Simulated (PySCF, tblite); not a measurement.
Isomers of C5H8Cl2F (doublet state), one GFN2-xTB conformer each. Single-point energies are computed at B3LYP/pcH-1 (PySCF, gas phase, no added dispersion term), electronic only. GFN2-xTB treats the open shell by occupation alone, and not every SCF solution was tested for stability.

Problem. Rank them by B3LYP/pcH-1 energy, lowest first (kcal/mol).
A. `[CH3:1][C:2]([CH2:3][F:4])[C@H:5]([Cl:6])[CH2:7][Cl:8]` (doublet state) with C1–C2–C3–F4 -120°, C1–C2–C5–Cl6 -86°, C2–C5–C7–Cl8 -175°
B. `[CH3:1][C@H:2]([CH2:3][F:4])[C:5]([Cl:6])[CH2:7][Cl:8]` (doublet state) with C1–C2–C3–F4 64°, C1–C2–C5–Cl6 59°, C2–C5–C7–Cl8 -77°

Solution. B (0.0), A (2.4).

Neighbours under 5.0 kcal/mol apart (C[C@H](CF)[C](Cl)CCl and C[C](CF)[C@H](Cl)CCl) can change places with a better method, another conformer or zero-point energy. GFN2-xTB itself gives, in the same order: 0.0, 6.5. Both levels put the same isomer lowest.

Problem. What happens when harmonic zero-point energies from GFN2-xTB frequencies are added?

Solution. 
```tsv
SMILES	ZPE (kcal/mol)	electronic (kcal/mol)	with ZPE (kcal/mol)
C[C@H](CF)[C](Cl)CCl	74.3	0.0	0.0
C[C](CF)[C@H](Cl)CCl	73.3	2.4	1.4
```

The zero-point energies span 1.0 kcal/mol. The order is unchanged.

Problem. As an exercise, what shares would exp(−E/RT) give at 1000 K from these electronic energies alone (no entropy, no degeneracies)?

Solution. RT = 1.987 kcal/mol: C[C@H](CF)[C](Cl)CCl 76.9 %, C[C](CF)[C@H](Cl)CCl 23.1 %.

Wall time of the runs with 16 atoms in the input: PySCF (2 runs), 96 s to 3.7 min each. They ran on one thread of Arm Neoverse N1 or Arm Neoverse V2. The times give a sense of scale. The hosts were shared, so the times are rough.
